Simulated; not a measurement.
Consider the ligand exchange at the Si–C bond: `B[SiH2]CCl` + HBr → `B[SiH2]Br` + `CCl`.

Computed with an electronic-structure code on PBE0-D4/def2-TZVP structures; ΔE is electronic, products minus reactants. CCSD(T)/CBS is the MP2 limit (def2-TZVPP, def2-QZVPP) plus CCSD(T) − MP2 in def2-TZVPP, frozen cores. This one scheme is used for every species. Functionals use def2-TZVPP. For Br outer-core shells are correlated without core-valence functions, which leaves a few kJ/mol of doubt a bond. Scalar relativity is left out up to krypton. Each species was taken in one conformer, which may not be the lowest. Close contacts that the SMILES don't draw, and that count in the energies: Cl···B 2.22 Å in `B[SiH2]CCl`.

```
     species  BLYP energy (Eh)
`B[SiH2]CCl`        -816.20538
         HBr       -2574.78235
 `B[SiH2]Br`       -2890.91835
       `CCl`        -500.11056
```

Question: Work out ΔE.

Answer: ΔE = (-2890.91835) + (-500.11056) − (-816.20538) − (-2574.78235) = -0.04118 Eh = -108.1 kJ/mol. CCSD(T)/CBS gives -102.9 kJ/mol.

Largest T1 diagnostic among the species: 0.011.

At CCSD(T), def2-SVP lies +8.9 kJ/mol from the extrapolated value and def2-TZVPP +4.3 kJ/mol. From PBE to PBE0 (25 % exact exchange), in def2-TZVPP and without D4, ΔE moves by −9.3 kJ/mol. Leaving LDA and LC-ωPBE aside and taking each functional with its dispersion term where it has one, the values, not all of them listed here, spread over 33.9 kJ/mol, from BHLYP-D4 to revPBE-D4. LDA lies +28.0 kJ/mol from PBE without D4.

Wall times of runs on species here (2 to 10 atoms): revPBE-D4/def2-TZVPP single point (4 runs), 0.59 to 2.9 s each; BHLYP-D4/def2-TZVPP single point (4 runs), 0.4 to 4 s each; CCSD(T)/def2-QZVPP single point (2 runs), 6.5 to 28 s each; PBE0-D4/def2-TZVP vibrational analysis (4 runs), 3.5 s to 2.9 min each. They ran on 2 threads of AMD EPYC 7R13 or Arm Neoverse V2 (where recorded). Some hosts were shared with other jobs. The program was a development build.
